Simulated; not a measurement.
Cm2+, configuration [Rn] 5f8. Calculated with a radial shooting solver on a logarithmic mesh with Libxc functionals: scalar-relativistic Kohn-Sham, LDA (Slater exchange, VWN5 correlation), spin-polarised, spherical densities, finite nucleus; open shells are filled with parallel spins first (spin-orbit coupling, left out, can overturn this in heavy ions); Fermi nuclear charge, rms radius 5.8153 fm; hard spherical wall at 3 bohr.

Normalised radial functions P(r) = r R(r), r in bohr:

r         6s down    6p up
0.001364   0.0908   0.0044
0.001805   0.1048   0.0069
0.002369   0.1181   0.0106
0.003109   0.1296   0.0161
0.004114   0.1367   0.0245
0.0054     0.1356   0.0366
0.007088   0.1220   0.0536
0.009378   0.0897   0.0774
0.01231    0.0368   0.1067
0.01616   -0.0361   0.1394
0.02138   -0.1210   0.1692
0.02806   -0.1874   0.1801
0.03683   -0.1992   0.1531
0.04873   -0.1159   0.0669
0.06397    0.0561  -0.0692
0.08396    0.2363  -0.2051
0.1111     0.2702  -0.2394
0.1458     0.0521  -0.0865
0.1929    -0.2909   0.1977
0.2532    -0.3742   0.3455
0.3324    -0.0067   0.1424
0.4398     0.4913  -0.3043
0.5773     0.4749  -0.5069
0.7578    -0.1546  -0.1754
1.003     -0.8498   0.4803
1.316     -1.0290   0.9161
1.727     -0.7472   0.9025
2.286     -0.3286   0.5234
3         0.0000   0.0000

6s down: eigenvalue -57.142 eV, 5 radial nodes at r = 0.0142, 0.0591, 0.152, 0.334, 0.717 bohr, <r> = 1.35 bohr, 90 % of the charge inside 1.92 bohr. 6p up: eigenvalue -29.836 eV, 4 radial nodes at r = 0.0562, 0.160, 0.365, 0.820 bohr, <r> = 1.57 bohr, 90 % of the charge inside 2.17 bohr.

Run time: the calculation behind this took 0.34 s of wall time on one thread (processor not recorded).
